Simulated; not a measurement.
Reactions of C$_{2}$H$_{7}$BClN, SMILES `CCB(N)Cl`.

Computed with an electronic-structure code on PBE0-D4/def2-TZVP structures; ΔE is electronic, products minus reactants. CCSD(T)/CBS adds triple-zeta CCSD(T) − MP2 to the extrapolated MP2 energy (def2 sets, frozen cores). This one scheme is used for every species, atoms too. Functionals use def2-TZVPP. Open shells (•) are unrestricted, without spin–orbit coupling. Spin–orbit coupling would lower the free atoms: a little for Cl. Bonds to Br, Ga, Ge are less sure, by a few kJ/mol each and by 10 to 20 or more in all where they break to atoms, as the def2 sets lack core-valence functions. Scalar relativity is left out up to krypton. One conformer a species, not always the lowest.

```
                                                            reaction  CCSD(T)/CBS(def2) (kcal/mol)
                               `CCB(N)Cl` + `BO` → `BOB(N)Cl` + `CC`                         -21.7
                `CCB(N)Cl` + `[OH][GeH3]` → `NB(Cl)[O][GeH3]` + `CC`                             ?
`CCB(N)Cl` + `[OH][Ga]([OH])[Br]` → `C[O][Ga]([OH])[Br]` + `CB(N)Cl`                          12.1
                                        `CCB(N)Cl` → `CC[B]N`• + Cl•                         127.0
                                 `CCB(N)Cl` + HBr → `CCB(N)Br` + HCl                           0.8
                                  `CCB(N)Cl` + H₂O → `CCB(N)O` + HCl                             ?
                                `CCB(N)Cl` + HBr → `NB(Cl)Br` + `CC`                         -16.5
                                   `CCB(N)Cl` + H₂ → `CB(N)Cl` + CH₄                         -18.5
                                 `CCB(N)Cl` + H–F → `NB(Cl)CF` + CH₄                          14.6
                                 `CCB(N)Cl` + H₂S → `CCB(S)Cl` + NH₃                             ?
```

Question: Fill in the missing values. (Best estimate.)

Answer: the program gave: `CCB(N)Cl` + `[OH][GeH3]` → `NB(Cl)[O][GeH3]` + `CC`: -26.9 kcal/mol; `CCB(N)Cl` + H₂O → `CCB(N)O` + HCl: -2.9 kcal/mol; `CCB(N)Cl` + H₂S → `CCB(S)Cl` + NH₃: +11.6 kcal/mol.

Largest T1 diagnostic: 0.014, for `BO`.

Wall-clock times of runs on species here (2 to 13 atoms): PBE0-D4/def2-TZVPP single point (23 runs), 0.05 to 11 s each on 2 to 4 threads; PBE0-D4/def2-TZVP vibrational analysis (23 runs), 0.15 s to 9.2 min each on 2 to 4 threads, plus one NVIDIA H100 GPU for one of the runs. They ran on various AMD EPYC, Arm Neoverse and Intel Xeon processors (where recorded). Some hosts and some GPUs were shared, so the times are rough. The program was a development build.
